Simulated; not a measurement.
Consider the redistribution: `N[SiH](O)C=S` + `B[SiH2]B` → `N[SiH2]C=S` + `B[SiH2]BO`.

Program: an electronic-structure code. Geometries: PBE0-D4/def2-TZVP. ΔE: electronic, gas phase. CCSD(T)/CBS is the MP2 limit (def2-TZVPP, def2-QZVPP) plus CCSD(T) − MP2 in def2-TZVPP, frozen cores. DFT in def2-TZVPP. Each species was taken in one conformer, which may not be the lowest.

```
 level  ΔE (kcal/mol)
  BLYP          -10.3
r2SCAN           -9.0
```

Question: What does CCSD(T)/CBS give? (Estimate.)

Answer: the program gave: -7.1 kcal/mol. The listed levels differ from it by -3.2, -1.9 kcal/mol.

Largest T1 diagnostic among the species: 0.016.

Leaving LDA and LC-ωPBE aside and taking each functional with its dispersion term where it has one, the values, not all of them listed here, spread over 4.7 kcal/mol, from PBE-D4 to BHLYP-D4. LDA lies −2.0 kcal/mol from PBE without D4. At CCSD(T), def2-SVP lies −8.5 kcal/mol from the extrapolated value and def2-TZVPP −0.4 kcal/mol.

CCSD(T)/CBS has its own doubt, a few kJ/mol and more with outer-core shells, so smaller differences from it don't rank the levels.

Wall times of runs on species here (9 to 10 atoms): PBE-D4/def2-TZVPP single point (4 runs), 2 to 3.3 s each; PBE0-D4/def2-TZVP vibrational analysis (4 runs), 74 s to 2.4 min each. They ran on 2 to 4 threads of Arm Neoverse V1 or Intel Xeon Platinum 8488C. The hosts were shared, so the times are rough. The program was a development build.
